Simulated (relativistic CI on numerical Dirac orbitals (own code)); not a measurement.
**Level scheme of No II**

These numbers are calculated, not measured: Dirac-Coulomb-Breit CI, orbitals from a KLI potential per configuration, a model potential for QED, valence Slater integrals scaled by 0.85, P86 correlation energy added to each configuration (own radial code, finite nucleus).

Configurations in the expansion (outside the closed core [Rn]): 5f14 7s, 5f14 7p, 5f14 6d, 5f13 7s2, 5f14 7d, 5f13 7s 6d, 5f14 8s, 5f14 8p, 5f13 7s 7p, 5f14 9s, 5f14 6f, 5f14 8d, 5f14 9p, 5f14 5g, 5f14 7f, 5f14 10s, 5f14 9d, 5f13 7s 8p, 5f13 7s 8s, 5f13 7s 9s, 5f13 7s 8d, 5f13 7s 9p, 5f13 7s 5g, 5f13 7s 7f, 5f13 7s 7d. Double excitations out of closed p, d and f shells are left out; levels of such configurations are missing from the list, as are those of other unlisted configurations, and high levels can miss mixing partners.

The lowest level is 5f14 7s 2S_1/2, with 100 % of that term; Hund's rules for 5f14 7s give 2S with J = 1/2, in agreement.

```csv
No.,Configuration,Term,J,E (eV),%,Next component (%),jj configuration (%)
1,5f14 7s,2S,1/2,0.0000,100,,7s (100)
2,5f13 7s2,2F°,7/2,2.9514,99,1 5f13 7s 6d 2F°,5f7/2^7 (99)
3,5f14 7p,2P°,1/2,3.2981,94,6 5f13 7s 6d 2P°,7p1/2 (94)
4,5f14 6d,2D,3/2,3.3839,100,,6d3/2 (100)
5,5f14 6d,2D,5/2,3.5180,100,,6d5/2 (100)
6,5f13 7s 6d,4P°,5/2,4.1173,88,10 4D°,5f7/2^7 7s 6d3/2 (78)
7,5f14 7p,2P°,3/2,4.2612,89,6 5f13 7s 6d 2P°,7p3/2 (89)
8,5f13 7s 6d,2P°,3/2,4.6024,37,35 4P°,5f7/2^7 7s 6d3/2 (77)
9,5f13 7s 6d,2H°,9/2,4.6357,63,35 4H°,5f7/2^7 7s 6d3/2 (94)
10,5f13 7s 6d,4H°,11/2,4.6811,67,31 2H°,5f7/2^7 7s 6d3/2 (67)
11,5f13 7s 6d,4H°,13/2,4.8058,100,,5f7/2^7 7s 6d5/2 (100)
12,5f13 7s 6d,4D°,7/2,4.8780,65,30 4F°,5f7/2^7 7s 6d3/2 (82)
13,5f13 7s 6d,2D°,5/2,4.9680,33,33 4D°,5f7/2^7 7s 6d3/2 (62)
14,5f13 7s 6d,4F°,9/2,5.0794,70,25 4G°,5f7/2^7 7s 6d3/2 (65)
15,5f13 7s 6d,2D°,3/2,5.1058,67,12 4F°,5f7/2^7 7s 6d5/2 (87)
16,5f13 7s 6d,2G°,7/2,5.1713,33,28 4G°,5f7/2^7 7s 6d3/2 (79)
17,5f13 7s2,2F°,5/2,5.2025,91,5 5f13 7s 6d 2F°,5f5/2^5 5f7/2^8 (91)
18,5f13 7s 6d,2F°,5/2,5.3446,56,11 2D°,5f7/2^7 7s 6d5/2 (60)
19,5f13 7s 6d,2G°,9/2,5.3725,39,31 4G°,5f7/2^7 7s 6d5/2 (86)
20,5f13 7s 6d,2G°,7/2,5.3782,32,27 2F°,5f7/2^7 7s 6d5/2 (90)
21,5f13 7s 6d,4G°,11/2,5.3961,86,13 2H°,5f7/2^7 7s 6d5/2 (91)
22,5f13 7s 6d,2P°,1/2,5.4590,44,32 4P°,5f7/2^7 7s 6d5/2 (77)
23,5f13 7s 7p,4D,7/2,5.8057,37,23 4F,5f7/2^7 7s 7p1/2 (99)
24,5f13 7s 6d,2P°,3/2,5.8516,56,28 4P°,5f7/2^7 7s 6d5/2 (60)
25,5f13 7s 6d,2H°,11/2,5.9134,97,2 4G°,5f7/2^7 7s 6d5/2 (75)
26,5f13 7s 7p,2G,7/2,6.1579,41,38 4D,5f7/2^7 7s 7p1/2 (84)
27,5f13 7s 6d,2D°,5/2,6.1998,85,13 2F°,5f7/2^7 7s 6d5/2 (75)
28,5f13 7s 7p,4G,9/2,6.2147,48,29 4F,5f7/2^7 7s 7p1/2 (85)
29,5f13 7s 7p,2F,5/2,6.2786,28,24 4D,5f7/2^7 7s 7p1/2 (85)
30,5f13 7s 6d,2F°,7/2,6.4011,87,10 2G°,5f7/2^7 7s 6d5/2 (70)
```

Energies count from the lowest computed level; ° marks odd parity. Filled j subshells are mostly left out of the jj labels.

The mean weight of the leading LS term, summed over parents, in these 30 levels is 68 %, and that of the leading jj configuration (from the same eigenvectors) 83 %, so jj coupling describes them better and the LS labels are nominal.

Correlation outside the listed configurations is missing or only estimated: errors of thousands of cm⁻¹ between configurations and terms are usual at this charge. Rates and lifetimes follow the computed energies and can be off by large factors. The fine structure of a lone outer electron comes out too small, for d and f at times inverted, and misplaced configurations move strength between like terms.

LS names give the leading component of a level, which can be under half, so a name can repeat, a term be missing and a line seem to break the LS rules.

Run time: the run behind this needed 4 s on one thread of Arm Neoverse V2. The host was shared with other jobs, which can slow a run.
